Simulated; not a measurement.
A set of 12 reactions (ligand exchange), with CCSD(T)/CBS values in kJ/mol:

| reaction | ΔE |
| --- | --- |
| `FCOB[SiH3]` + CH₃NH₂ → `CNB[SiH3]` + `OCF` | -34.5 |
| `C[Si](O)(F)Cl` + NH₃ → `C[Si](N)(F)Cl` + H₂O | 45.8 |
| `N[SiH](O)Br` + HCl → `N[SiH](O)Cl` + HBr | -4.3 |
| `[SiH3][N]([SiH3])[In]([Cl])[Cl]` + H₂S → `[SH][In]([Cl])[Cl]` + `[SiH3]N[SiH3]` | -56.1 |
| `BOB(F)S` + NH₃ → `NB(F)S` + `BO` | -6.7 |
| `C[Si](F)(Cl)Br` + H–F → `F[Si](F)(Cl)Br` + CH₄ | -127.7 |
| `[OH][GeH]([SiH3])[SH]` + NH₃ → `[NH2][GeH]([OH])[SH]` + SiH₄ | 1.6 |
| `[CH3][GeH]([F])[Cl]` + `O[SiH3]` → `[F][GeH]([Cl])[O][SiH3]` + CH₄ | -58.3 |
| `BS/C=C/BC` + CH₃OH → `CBOC` + `BSC=C` | -120.9 |
| `C[Si](F)(F)C#N` + HCl → `C[Si](F)(Cl)C#N` + H–F | 47.7 |
| `C[CH2][Al]([F])[SiH3]` + HCl → `[F][Al]([SiH3])[Cl]` + `CC` | -180.0 |
| `C[CH](C)[GeH3]` + `[CH3][AlH][SH]` → `[CH3][AlH][S][GeH3]` + `CCC` | -67.2 |

Isolated molecules relaxed with PBE0-D4/def2-TZVP; ΔE leaves out vibrations. CBS: MP2 limit from def2 TZ/QZ plus the TZ coupled-cluster correction, frozen cores. This one scheme is used for every species. Functionals use def2-TZVPP. B3LYP here is the variant with VWN-RPA as its local correlation; programs differ in this. Elements past krypton have def2 core potentials. For Br, Ge, In outer-core shells are correlated without core-valence functions, which leaves a few kJ/mol of doubt a bond. Scalar relativity is left out up to krypton. One conformer a species, not always the lowest.

Question: Give the mean, mean absolute and largest difference (level minus CCSD(T)/CBS, kJ/mol) for: PBE-D4, r2SCAN-D4, PBE0-D4, ωB97X-V, ωB97M-V, B2PLYP, r2SCAN, B3LYP, HF/def2-TZVPP, MP2/def2-TZVPP, SCS-MP2/def2-TZVPP, CCSD/def2-TZVPP, CCSD(T)/def2-TZVPP, HF/def2-QZVPP. (Best estimate.)

Answer: the program gave:
| level | mean | mean absolute | largest |
| --- | --- | --- | --- |
| PBE-D4 | 0.0 | 6.6 | -14.6 |
| r2SCAN-D4 | -2.5 | 4.3 | -14.6 |
| PBE0-D4 | -1.1 | 5.6 | -16.1 |
| ωB97X-V | -2.0 | 3.3 | -9.6 |
| ωB97M-V | -2.0 | 3.0 | -11.3 |
| B2PLYP | -3.4 | 5.4 | -14.6 |
| r2SCAN | -2.9 | 4.8 | -17.0 |
| B3LYP | -4.0 | 6.7 | -25.4 |
| HF/def2-TZVPP | -7.5 | 14.2 | -26.8 |
| MP2/def2-TZVPP | -1.7 | 2.2 | -7.4 |
| SCS-MP2/def2-TZVPP | -2.4 | 3.7 | -10.6 |
| CCSD/def2-TZVPP | -1.1 | 3.2 | 7.4 |
| CCSD(T)/def2-TZVPP | -0.5 | 2.2 | -4.4 |
| HF/def2-QZVPP | -7.5 | 14.8 | -25.5 |

The largest T1 diagnostic in the set is 0.014, for `BSC=C` (customary mark 0.02).

CCSD(T)/CBS is a level of theory with its own doubt, and the functionals carry their triple-zeta basis error, so these figures describe this set and don't rank the functionals.

Wall-clock times of runs on species here (2 to 14 atoms): PBE-D4/def2-TZVPP single point (42 runs), 0.2 to 7 s each on 2 to 4 threads, plus one NVIDIA H100 GPU for one of the runs; B97M-V/def2-TZVPP single point (38 runs), 0.45 to 25 s each on 2 to 4 threads, plus one NVIDIA H100 GPU for one of the runs; MP2/def2-QZVPP single point (28 runs), 4.3 to 46 s each on 2 to 4 threads, plus one NVIDIA H100 GPU for 3 of the runs; PBE0-D4/def2-TZVP vibrational analysis (38 runs), 0.8 s to 12 min each on 2 to 4 threads, plus one NVIDIA H100 GPU for 2 of the runs. They ran on various AMD EPYC, Arm Neoverse and Intel Xeon processors (where recorded). Some hosts and some GPUs were shared, and the program was a development build.
